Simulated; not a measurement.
Born–Oppenheimer molecular dynamics of FH$_{6}$NSSi$_{2}$ (11 atoms, charge 0, multiplicity 1). It goes on from the last frame of an earlier run, with new velocities.

These are results of RKS PBE0-D4/STO-3G, not measurements.

- ensemble: NVT, Langevin thermostat
- time step: 0.25 fs
- steps asked: 358
- set temperature: 400 K
- friction: 0.001 /fs
- seed: 916346

Frames 5 fs apart, positions in Å.

Velocities at 20.0 fs (Å/ps):

```
N -5.05 -8.89 -2.56
Si 0.26 -3.64 -1.09
Si -2.84 1.31 2.82
F 2.20 3.09 0.41
S 4.34 2.32 -1.86
H -20.88 2.82 -4.54
H -5.88 -11.10 -7.30
H 19.64 11.24 -3.64
H -13.41 1.74 14.16
H -9.21 25.12 9.93
H 11.52 3.97 10.71
```

```xyz
11
Properties=species:S:1:pos:R:3 time_fs=20.0 energy_less_start_eV=0.196 T=230
N -1.709 0.197 -1.121
Si -0.013 -0.432 -1.170
Si 1.180 0.258 0.647
F 1.430 1.895 0.736
S 0.749 -0.566 2.521
H -1.982 -0.376 -0.344
H -1.723 1.204 -0.903
H -0.297 -1.899 -1.123
H 0.788 -0.141 -2.334
H 2.545 -0.260 0.533
H -0.528 -0.093 2.716
11
Properties=species:S:1:pos:R:3 time_fs=25.0 energy_less_start_eV=0.073 T=333
N -1.723 0.145 -1.150
Si -0.016 -0.451 -1.172
Si 1.170 0.265 0.659
F 1.439 1.911 0.736
S 0.770 -0.555 2.515
H -2.197 -0.316 -0.256
H -1.781 1.180 -0.867
H -0.151 -1.833 -1.140
H 0.730 -0.096 -2.348
H 2.533 -0.170 0.545
H -0.453 -0.066 2.738
11
Properties=species:S:1:pos:R:3 time_fs=30.0 energy_less_start_eV=0.110 T=297
N -1.746 0.092 -1.169
Si -0.021 -0.461 -1.167
Si 1.168 0.277 0.663
F 1.439 1.923 0.736
S 0.791 -0.550 2.519
H -2.303 -0.200 -0.379
H -1.758 1.095 -0.898
H 0.006 -1.966 -1.153
H 0.631 -0.004 -2.416
H 2.567 -0.183 0.476
H -0.448 0.008 2.716
11
Properties=species:S:1:pos:R:3 time_fs=35.0 energy_less_start_eV=0.011 T=370
N -1.760 0.048 -1.193
Si -0.031 -0.476 -1.159
Si 1.182 0.293 0.654
F 1.428 1.932 0.736
S 0.805 -0.549 2.533
H -2.385 -0.368 -0.396
H -1.663 1.104 -1.083
H 0.129 -1.887 -1.175
H 0.454 0.074 -2.372
H 2.491 -0.233 0.371
H -0.390 0.047 2.667
11
Properties=species:S:1:pos:R:3 time_fs=40.0 energy_less_start_eV=-0.022 T=389
N -1.763 -0.003 -1.223
Si -0.048 -0.481 -1.143
Si 1.205 0.305 0.634
F 1.411 1.939 0.736
S 0.820 -0.550 2.550
H -2.316 -0.375 -0.468
H -1.762 1.023 -1.190
H 0.210 -1.906 -1.214
H 0.376 0.186 -2.388
H 2.471 -0.320 0.264
H -0.386 0.083 2.636
11
Properties=species:S:1:pos:R:3 time_fs=45.0 energy_less_start_eV=0.005 T=361
N -1.757 -0.067 -1.263
Si -0.066 -0.474 -1.131
Si 1.233 0.308 0.607
F 1.395 1.948 0.736
S 0.830 -0.547 2.563
H -2.345 -0.336 -0.398
H -1.971 0.983 -1.227
H 0.206 -1.935 -1.266
H 0.405 0.218 -2.301
H 2.495 -0.330 0.214
H -0.364 0.083 2.637
11
Properties=species:S:1:pos:R:3 time_fs=50.0 energy_less_start_eV=-0.119 T=446
N -1.785 -0.127 -1.286
Si -0.076 -0.462 -1.117
Si 1.260 0.302 0.581
F 1.376 1.954 0.732
S 0.841 -0.540 2.571
H -2.280 -0.395 -0.414
H -2.006 0.879 -1.370
H 0.102 -1.828 -1.293
H 0.538 0.212 -2.232
H 2.539 -0.245 0.233
H -0.352 0.081 2.681
11
Properties=species:S:1:pos:R:3 time_fs=55.0 energy_less_start_eV=0.059 T=337
N -1.824 -0.189 -1.305
Si -0.081 -0.438 -1.106
Si 1.283 0.292 0.566
F 1.355 1.952 0.725
S 0.854 -0.527 2.570
H -2.286 -0.499 -0.414
H -1.988 0.834 -1.533
H 0.020 -1.934 -1.296
H 0.654 0.175 -2.223
H 2.669 -0.136 0.259
H -0.354 0.090 2.713
11
Properties=species:S:1:pos:R:3 time_fs=60.0 energy_less_start_eV=-0.052 T=391
N -1.849 -0.248 -1.329
Si -0.080 -0.421 -1.103
Si 1.306 0.279 0.567
F 1.335 1.942 0.717
S 0.870 -0.510 2.557
H -2.383 -0.444 -0.426
H -2.096 0.746 -1.545
H 0.013 -1.836 -1.202
H 0.630 0.098 -2.226
H 2.684 -0.039 0.292
H -0.327 0.088 2.697
11
Properties=species:S:1:pos:R:3 time_fs=65.0 energy_less_start_eV=-0.030 T=388
N -1.872 -0.298 -1.349
Si -0.079 -0.407 -1.102
Si 1.320 0.272 0.583
F 1.315 1.923 0.711
S 0.890 -0.493 2.537
H -2.414 -0.399 -0.472
H -2.208 0.690 -1.537
H 0.098 -1.847 -1.054
H 0.542 0.075 -2.346
H 2.713 -0.045 0.293
H -0.330 0.110 2.637
11
Properties=species:S:1:pos:R:3 time_fs=70.0 energy_less_start_eV=0.033 T=317
N -1.895 -0.332 -1.364
Si -0.080 -0.399 -1.105
Si 1.329 0.269 0.604
F 1.297 1.903 0.702
S 0.912 -0.480 2.515
H -2.381 -0.517 -0.411
H -2.181 0.658 -1.638
H 0.199 -1.863 -0.942
H 0.383 0.043 -2.391
H 2.709 -0.144 0.281
H -0.292 0.117 2.542
11
Properties=species:S:1:pos:R:3 time_fs=75.0 energy_less_start_eV=0.254 T=167
N -1.899 -0.365 -1.364
Si -0.086 -0.403 -1.111
Si 1.337 0.271 0.616
F 1.280 1.890 0.692
S 0.932 -0.470 2.495
H -2.333 -0.561 -0.459
H -2.129 0.597 -1.664
H 0.238 -1.747 -0.927
H 0.316 0.015 -2.439
H 2.628 -0.249 0.282
H -0.300 0.126 2.477
```

Of the whole run (90 fs, mean temperature of the second half 309 K): The mean temperature of the second half is 23 % below the set value. A run of 0.089 ps of so small a system gives no equilibrium averages. Limits of this set-up: minimal basis.

Time of the run: 22 min on 1 CPU thread of a shared host.
